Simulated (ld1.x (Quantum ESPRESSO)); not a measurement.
Pseudopotential generation for einsteinium (Es): PAW, PBE, fully relativistic.

einsteinium, PAW, made with ld1.x (Quantum ESPRESSO) 7.5 (PBE, fully relativistic). Core [Rn], reference 5f11 6d0.5 7s1.5 7p0. Waves: 7s (bound): rcut 3.00, rcutus 3.30 bohr; 7s channel at 0.8 Ry: rcut 3.00, rcutus 3.30 bohr; 7p (bound, empty): rcut 3.45, rcutus 3.85 bohr; 7p channel at 2.1 Ry: rcut 3.45, rcutus 3.85 bohr; 6d (bound): rcut 2.40, rcutus 3.05 bohr; 6d channel at 1.45 Ry: rcut 2.40, rcutus 3.05 bohr; 5f (bound): rcut 1.20, rcutus 1.40 bohr; 5f channel at 0.05 Ry: rcut 1.20, rcutus 1.40 bohr. Local part: all-electron potential smoothed inside 1.45 bohr (lloc = -1). Core correction: Bessel-smoothed model core inside 0.85 bohr. Augmentation charge: PSQ, inside the norm-conserving radii.

Open shells are filled in proportion to 2j + 1 (rel_dist='average').

Question: Does this generation succeed?

Answer: No. ld1.x (Quantum ESPRESSO) 7.5 stopped with "compute_chi: n is too large": near the origin the numerical χ = (ε − T − V_loc)φ did not join its small-r series within 0.05 bohr.

The run behind this lasted 0.27 s of wall time on one thread (processor not recorded).
